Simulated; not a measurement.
Trial structure: FH3O2Si2, drawn as O[Si]O[SiH2]F.

```xyz
8

Si    -1.2838    -0.3579     0.0134
O      0.0492    -0.7983    -0.9806
Si     1.4481    -0.5403    -0.0165
O      2.0411     1.0486    -0.2788
F     -1.2792     1.3081     0.2837
H     -2.5312    -0.7223    -0.6742
H     -1.2408    -1.0768     1.2981
H      2.7966     1.1387     0.3548
```
Charge 0, spin multiplicity 1.

Calculation: PBE0/def2-TZVP, restricted as run.

After 37 energy evaluations the energy has fallen by 0.93 eV and the intended bonds are there. The end point (C1): minimum.

Final geometry:
```xyz
8

Si    -1.2620    -0.3126     0.2048
O      0.2467    -0.8124     0.5807
Si     1.8504    -0.5072     0.3767
O      1.7541     0.7883    -0.6495
F     -1.5471     1.0853     0.9137
H     -1.4107    -0.1211    -1.2527
H     -2.2216    -1.2920     0.7534
H      2.5902     1.1714    -0.9271
```

Another start of this set ends 1.35 eV lower at this level (F[SiH]1O[SiH2]O1; Cs). Bonds are judged by distance (1.2 times the sum of covalent radii, 1.32 for bridging hydrogen, 1.5 where pieces are held stiffly; atoms across a flat four-ring of two O, N, S or halogen bridges, and doubly bridged s-block atoms, are not joined).
